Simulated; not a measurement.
Two isomers of CH6OSiZn: A = `[SiH3]C[O][ZnH]`, B = `O[SiH2][CH2][ZnH]`.

Computed with an electronic-structure code on PBE0-D4/def2-TZVP structures; ΔE is electronic, products minus reactants. CCSD(T)/CBS adds triple-zeta CCSD(T) − MP2 to the extrapolated MP2 energy (def2 sets, frozen cores). DFT in def2-TZVPP. B3LYP here is the variant with VWN-RPA as its local correlation; programs differ in this. Scalar relativity is left out up to krypton. Each species was taken in one conformer, which may not be the lowest.

Problem. Which is lower in electronic energy at CCSD(T)/CBS, and by how much? (Best estimate.)

Solution. Computed: B, by 40.8 kcal/mol.

Problem. Give E(B) − E(A) in kcal/mol with PBE-D4, MP2/def2-TZVPP, HF/def2-TZVPP, r2SCAN-D4, B2PLYP, B3LYP-D4, B3LYP. (Estimate.)

Solution. The calculation gave: PBE-D4 -36.8, MP2/def2-TZVPP -43.3, HF/def2-TZVPP -39.9, r2SCAN-D4 -39.5, B2PLYP -39.4, B3LYP-D4 -37.9, B3LYP -37.8. None reverses the order clearly.

Largest T1 diagnostic: 0.017.

From PBE to PBE0 (25 % exact exchange), in def2-TZVPP and without D4, E(B) − E(A) moves by −2.7 kcal/mol.

Wall-clock times of runs on species here (10 atoms): PBE-D4/def2-TZVPP single point (2 runs), 2.7 to 3.5 s each; PBE0-D4/def2-TZVP relaxation (2 runs), 34 to 37 s each. They ran on 4 threads of Arm Neoverse V1. The hosts were shared with other jobs. The program was a development build.
